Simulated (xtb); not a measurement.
xtb was given this input:
```
$ xtb mol.xyz --gfn 2 --chrg 1 --uhf 1 --alpb cs2 --json

# file mol.xyz
2

N     -0.00000000    -0.00000000    -0.53416778
N      0.00000000     0.00000000     0.53416778
```

### Question
What does this run give for the total energy, partial charges in atom order?

### Answer

```
Quantity                                 Result
-----------------------------  ----------------
total energy                         -5.1952 Eh
partial charges in atom order  N1 0.50, N2 0.50
```
